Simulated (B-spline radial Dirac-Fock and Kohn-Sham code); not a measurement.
**Md: non-radiative channels of the N4 vacancy**

System: atomic mendelevium in the configuration [Rn] 5f13 6d2 (not the ground configuration).

Level of theory: independent-particle rates on relativistic LDA orbitals of the hole state (multipoles up to L = 3, Coulomb Auger matrix elements, transition energies from Dirac-Fock); a radial finite-basis atomic code. Kinetic energies are configuration averages from the vacuum level; the two-hole energies are estimated from single-hole states.

```
transition  kinetic energy (eV)  width (meV)  share (%)
   N4-N6O2                    –          793       12.5
   N4-N6O3                    –          871       13.8
   N4-N6O4                    –          877       13.9
   N4-N6O5                    –          903       14.3
   N4-N7O4                    –          925       14.6
   N4-N6P1                    –          166        2.6
   N4-N6P2                    –          127        2.0
   N4-O3O4                645.4          124        2.0
   N4-O4O5                787.7          161        2.5
   N4-O4O7                931.8          112        1.8
```

A dash stands for an energy that rests on an unreliable hole state.

Coster-Kronig rates are the weakest part of this model and often come out 1.5 to 2.5 times too large. The listed channels hold 80 % of the non-radiative rate. Summed by principal shells, of 6.32 eV in all: NNO 77.6 %, NOO 13.8 %, NNP 7.6 %, NOP 1.0 %.

Values without a named source are computed, but for edge energies of neutral atoms, which are taken from tables.
